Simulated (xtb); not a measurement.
Someone meant to run GFN2-xTB in xtb 6.7.1 on phenol (C6H6O), singlet, at a GFN2-xTB geometry, atoms displaced at random by about 0.06 Å a coordinate.

Here is a job for xtb.
```
$ xtb mol.xyz --gfn 2 --chrg 0 --uhf 0 --hess --json

# file mol.xyz
13

O      2.17258947    -0.17123606    -0.34121468
C      0.88471465    -0.13858251    -0.08547960
C      0.01652585    -1.15140757    -0.56248678
C     -1.35595611    -0.93091055    -0.30757639
C     -1.74865106     0.11388863     0.38036028
C     -0.91482552     1.14332119     0.71718362
C      0.36609949     1.08032724     0.36964917
H      2.85092043     0.40369454     0.12370151
H      0.55448006    -2.04849629    -0.87659415
H     -1.89131611    -1.78214243    -0.66745294
H     -2.79633032     0.21202584     0.29040543
H     -1.33786035     2.06297851     1.04117427
H      1.02458153     1.91238364     0.75267322
```

It wrote (shortened):

```
   ID    Z sym.   atoms
    1    8 O      1
    2    6 C      2-7
    3    1 H      8-13

           -------------------------------------------------
          |                Calculation Setup                |
           -------------------------------------------------

           -------------------------------------------------
          |                 G F N 2 - x T B                 |
           -------------------------------------------------

          ...................................................
          :                      SETUP                      :
          :.................................................:
          :  # basis functions                  34          :
          :  # atomic orbitals                  34          :
          :  # shells                           20          :
          :  # electrons                        36          :
          :  max. iterations                   250          :
          :  Hamiltonian                  GFN2-xTB          :
          :  restarted?                      false          :
          :  GBSA solvation                  false          :
          :  PC potential                    false          :
          :  electronic temp.          300.0000000     K    :
          :  accuracy                    1.0000000          :
          :  -> integral cutoff          0.2500000E+02      :
          :  -> integral neglect         0.1000000E-07      :
          :  -> SCF convergence          0.1000000E-05 Eh   :
          :  -> wf. convergence          0.1000000E-03 e    :
          :  Broyden damping             0.4000000          :
          :  net charge                          0          :
          :  unpaired electrons                  0          :
          ...................................................

 iter      E             dE          RMSdq      gap      omega  full diag
   1    -20.2434284 -0.202434E+02  0.428E+00    4.14       0.0  T
   2    -20.2573775 -0.139490E-01  0.263E+00    4.17       1.0  T
   3    -20.2511268  0.625069E-02  0.131E+00    4.15       1.0  T
   4    -20.2619678 -0.108410E-01  0.260E-01    4.20       1.0  T
   5    -20.2622349 -0.267042E-03  0.836E-02    4.21       1.0  T
   6    -20.2622766 -0.416901E-04  0.414E-02    4.20       1.0  T
   7    -20.2622823 -0.573708E-05  0.112E-02    4.20       2.5  T
   8    -20.2622825 -0.169357E-06  0.507E-03    4.20       5.5  T
   9    -20.2622826 -0.854584E-07  0.145E-03    4.20      19.1  T
[...]
         :: total energy             -19.911118897432 Eh    ::
[...]
   ------------------------------------------------------------------------
   ------------------------------------------------------------------------

   temp. (K)  partition function   enthalpy   heat capacity  entropy
                                   cal/mol     cal/K/mol   cal/K/mol   J/K/mol
 298.15  VIB   2.73                 1480.360     14.705      6.959
         ROT  0.159E+06              888.752      2.981     26.785
         INT  0.434E+06             2369.113     17.686     33.744
         TR   0.883E+27             1481.254      4.968     39.519
         TOT                        3850.3667    22.6543    73.2636   306.5348

       T/K    H(0)-H(T)+PV         H(T)/Eh          T*S/Eh         G(T)/Eh
   ------------------------------------------------------------------------
    298.15    0.613595E-02    0.106679E+00    0.348099E-01    0.718691E-01
   ------------------------------------------------------------------------

         :::::::::::::::::::::::::::::::::::::::::::::::::::::
         ::                  THERMODYNAMIC                  ::
         :::::::::::::::::::::::::::::::::::::::::::::::::::::
         :: total free energy         -19.839249752823 Eh   ::
         ::.................................................::
         :: total energy              -19.911118897546 Eh   ::
         :: zero point energy           0.100543086808 Eh   ::
         :: G(RRHO) w/o ZPVE           -0.028673942086 Eh   ::
         :: G(RRHO) contrib.            0.071869144723 Eh   ::
         :::::::::::::::::::::::::::::::::::::::::::::::::::::
imag cut-off (cm-1) :    5.00
 found            1  significant imaginary frequency
 writing imag mode distorted coords to xtbhess.xyz
 for further optimization.

           -------------------------------------------------
          | TOTAL ENERGY              -19.911118897546 Eh   |
          | TOTAL ENTHALPY            -19.804439860793 Eh   |
          | TOTAL FREE ENERGY         -19.839249752823 Eh   |
          | GRADIENT NORM               0.181830561329 Eh/α |
          | HOMO-LUMO GAP               4.199066284974 eV   |
           -------------------------------------------------
########################################################################
[WARNING] Runtime exception occurred
-1- hessian_numhess: Hessian on incompletely optimized geometry!
########################################################################

normal termination of xtb
```

**Question.** What went wrong, and how is it mended?

**Answer.** --hess was run on a geometry that wasn't optimised. The run ends without an error, but with the wrong result: -19.91112 Eh against -19.95415 Eh for the correct input (27.00 kcal/mol). Signs: gap 4.20 eV in place of 4.35 eV; gradient norm 0.182 Eh/bohr in place of 0.001 Eh/bohr. Mend: use --ohess.
```diff
-$ xtb mol.xyz --gfn 2 --chrg 0 --uhf 0 --hess --json
+$ xtb mol.xyz --gfn 2 --chrg 0 --uhf 0 --ohess --json
```
